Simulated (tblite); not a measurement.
Compound: C5H7FOS.
Structure used (GFN2-xTB), in Å, numbered top down from 1:
```
atom  x, y, z in Å
O1    -2.1895    1.5595    1.1480
S2    -1.6554    1.4727   -0.2117
C3     0.1461    1.3558   -0.0163
C4     0.5976    0.1172    0.0775
C5     2.0199   -0.2811    0.3223
F6     2.8475    0.8068    0.3912
C7    -0.4354   -0.9672   -0.0498
C8    -1.6522   -0.3270   -0.6986
H9     0.7259    2.2528    0.0926
H10    2.3940   -0.9150   -0.4918
H11    2.1144   -0.8178    1.2747
H12   -0.0622   -1.8112   -0.6335
H13   -0.6857   -1.3348    0.9497
H14   -2.5949   -0.7716   -0.3921
H15   -1.5744   -0.3311   -1.7842
```

Calculated harmonic vibrations of the isolated species, GFN2-xTB (tblite), most abundant isotopes, no scaling. The method is semi-empirical: single wavenumbers can be off by several per cent or more. One conformer, not necessarily the lowest.

Harmonic wavenumbers (cm⁻¹): 63.1, 100.6, 125.0, 173.4, 290.8, 341.9, 401.0, 424.0, 528.4, 559.3, 643.9, 742.9, 778.4, 813.8, 904.6, 931.1, 970.5, 1029.9, 1064.7, 1092.8, 1099.4, 1134.7, 1150.5, 1188.8, 1199.8, 1231.5, 1296.2, 1323.4, 1418.8, 1433.0, 1458.6, 1697.2, 2907.3, 2922.4, 2953.8, 2978.6, 3014.8, 3041.1, 3149.9.

A = 3555, B = 1083, C = 921.6 MHz; mass 134.020 u (most abundant isotopes); point group C1, symmetry number 1.

Problem. Zero-point energy?

Solution. ½Σν̃ = 24290 cm⁻¹ = 290.57 kJ/mol.

Problem. Entropy at 298.15 K, 1 bar (ideal gas, RRHO, classical rotation)?

Solution. Translation 169.94, rotation 120.90, vibration 87.38: S = 378.2 J/(mol K).

Problem. And Cp and H(298.15 K) − H(0)?

Solution. Cp = 131.54 J/(mol K), of which vibrations give 98.28 (their classical limit is 39 R = 324.3); H(298.15 K) − H(0) = 24.09 kJ/mol without the zero-point energy, 14.18 from vibrations.

Problem. How do the functions run with temperature in this model?

Solution. 
```csv
T (K),S (J/(mol K)),Cp (J/(mol K)),H − H(0) (kJ/mol),G − H(0) (kJ/mol),ln q(vib)
100,278.3,65.4,4.81,-23.02,1.08
200,333.1,97.0,12.90,-53.73,2.93
300,379.0,132.2,24.34,-89.37,4.83
500,462.2,195.4,57.44,-173.66,8.73
800,567.9,253.1,125.59,-328.74,14.50
1000,627.1,277.0,178.73,-448.38,18.11
```

q(vib) and H(0) count from the zero-point level.

Problem. What must be added to the electronic energy to get the Gibbs energy at 298.15 K and 1 bar?

Solution. ZPE + [H(298.15 K) − H(0)] − T·S = 290.57 + 24.09 − 112.77 = 201.89 kJ/mol.

Problem. Blend soft modes into free rotors: weight 1/[1 + (100 cm⁻¹/ν̃)⁴] for the oscillator and the rest for a rotor with moment μB/(μ + B), μ = h/(8π²ν), B = 10⁻⁴⁴ kg m². What vibrational entropy results?

Solution. 81.93 J/(mol K) in place of 87.38, which changes −T·S at 298.15 K by +1.63 kJ/mol.

Problem. Which modes carry the vibrational entropy at 298.15 K?

Solution. 63.1 cm⁻¹: 18.23; 100.6 cm⁻¹: 14.40; 125.0 cm⁻¹: 12.64; 173.4 cm⁻¹: 10.03; 290.8 cm⁻¹: 6.15; 341.9 cm⁻¹: 5.03 J/(mol K); the other 33 give 20.89 together.

Hindered rotation and anharmonicity are outside this model. Other conformers, if any are populated, would add a mixing term that is left out. The structure is chiral; the term R ln 2 for an equal mix with its mirror image is left out.

The GFN2-xTB harmonic vibrations run behind this (15 atoms in its input) took 0.48 s of wall time on one thread of Arm Neoverse V1. The host was shared with other jobs, which can slow a run.
